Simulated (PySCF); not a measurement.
# Cm⁷³⁺ (curium, charge +73) across methods

[Ar] 3d5, high-spin 6S determinant. Calculation: PySCF 2.14, in an uncontracted even-tempered set (16 s from 24 bohr⁻², ratio 2.5; 10 p from 31 bohr⁻², ratio 2.5; 7 d from 31 bohr⁻², ratio 2.5; 4 f from 120 bohr⁻², ratio 2.7; 3 g from 170 bohr⁻², ratio 2.7); no relativity, point nucleus.

```csv
method,E (hartree),mean ε 3p α (eV),mean ε 3p β (eV),mean ε 3d α (eV),Σ⟨r²⟩ (bohr²),⟨S²⟩
LDA,-22607.74,-9533.6,-9498.1,-9133.5,0.3303,8.750
UHF,-22619.22284,-9657.5,-9575.4,-9236.2,0.3301,8.750
r2SCAN,-22620.05,-9553.3,-9507.3,-9145.3,0.3301,8.750
M06-2X,-22620.92,-9593.4,-9541.0,-9187.2,0.3301,8.750
PBE0,-22619.36,-9567.2,-9520.0,-9160.8,0.3301,8.750
PBE,-22618.99,-9536.4,-9500.7,-9135.1,0.3302,8.750
```

(1) Estimate the same row for BLYP.

A non-relativistic calculation at this Z misses sizeable relativistic shifts. Spin-orbit coupling, which splits the p, d and f shells strongly at this Z, is absent. Spin-orbit coupling is strong in this species (close to jj coupling), so the high-spin LS determinant is a model state, not a physical level.

## Answers

(1) E (hartree) = -22620.34; mean ε 3p α (eV) = -9536.4; mean ε 3p β (eV) = -9500.7; mean ε 3d α (eV) = -9135.2; Σ⟨r²⟩ (bohr²) = 0.3301; ⟨S²⟩ = 8.750.
